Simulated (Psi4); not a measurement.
HClSi (SMILES [SiH]Cl), singlet, at a GFN2-xTB geometry, with bond 3-1 at 2.2 times its length.

The Psi4 input:
```
memory 2 GB

molecule {
0 1
  Si    0.79363529   -0.21555453    0.71731260
  H     1.84239167   -0.41540957   -0.31289751
  Cl   -2.62866990    0.70295843   -2.11988416
}

set basis 6-31g
set stability_analysis check
set scf_type pk

energy('scf')
print_variables()
```

### Question
What does this run give for the dipole moment, nuclear repulsion energy, total energy?

### Answer

| Property | Value |
|---|---|
| dipole moment | 16.48 D |
| nuclear repulsion energy | 34.5558 Eh |
| total energy | -748.7737 Eh |

The run is restricted Hartree–Fock, which keeps all electrons paired. With the Si–Cl bond stretched this far, it gives a largely ionic state (SiH⁺ and Cl⁻), hence the large dipole moment. Describing the bond's breaking into neutral radicals takes a broken-symmetry or multireference treatment.
